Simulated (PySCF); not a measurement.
Al₂Cl₆, singlet, geometry from GFN2-xTB (such geometries of metal compounds can be far from the true shape); PySCF with HF/STO-3G.

A correct input:

PySCF was given this input:
```python
from pyscf import gto, scf

mol = gto.Mole()
mol.atom = '''
Al
Al 1 3.248658
Cl 1 2.247591 2 43.722334
Cl 1 2.026515 3 107.570583 2 -107.628084
Cl 1 2.026515 4 130.619398 3 133.532158
Cl 2 2.247591 3 87.444668 1 -0.000000
Cl 2 2.026515 6 107.570582 1 -107.628084
Cl 2 2.026515 7 130.619398 6 133.532158
'''
mol.basis = 'sto-3g'
mol.verbose = 4
mol.build()

mf = scf.RHF(mol)
mf.kernel()
```

It converges to -3206.12353 Eh.

Edit:
```diff
 mf = scf.RHF(mol)
-mf.kernel()
+mf.kernel
+print('E =', mf.e_tot)
```

Problem. Predict the outcome of the edited job.

Solution. mf.kernel was named but not called. No SCF is run; the script ends without an error and prints an energy of 0.

Edit:
```diff
 Cl 1 2.026515 3 107.570583 2 -107.628084
-Cl 1 2.026515 4 130.619398 3 133.532158
+Cl 1 130.619398 4 2.026515 3 133.532158
 Cl 2 2.247591 3 87.444668 1 -0.000000
```

Problem. Predict the outcome of the edited job.

Solution. Distance and angle are swapped in row 5. The run doesn't converge: `SCF not converged.`.

Edit:
```diff
 mol.basis = 'sto-3g'
+mol.spin = 1
 mol.build()
```

Problem. What does the program do after this edit?

Solution. spin was given the multiplicity 2S+1, but PySCF reads 2S. The program stops before any SCF cycle: `RuntimeError: Electron number 128 and spin 1 are not consistent`.

Edit:
```diff
 Cl 1 2.026515 3 107.570583 2 -107.628084
-Cl 1 2.026515 4 130.619398 3 133.532158
+Cl 1 2.026515 1 130.619398 3 133.532158
 Cl 2 2.247591 3 87.444668 1 -0.000000
```

Problem. What does the program do after this edit?

Solution. Row 5 names one atom for both the bond and the angle. The program stops before any SCF cycle: `numpy.linalg.LinAlgError: A singular matrix detected: slice(s) [0] are singular.`.

Edit:
```diff
 '''
-mol.basis = 'sto-3g'
+mol.basis = 'stto-3g'
 mol.build()
```

Problem. What happens when this is run?

Solution. The basis name is misspelt as stto-3g. The program stops before any SCF cycle: `pyscf.lib.exceptions.BasisNotFoundError: stto-3g`.
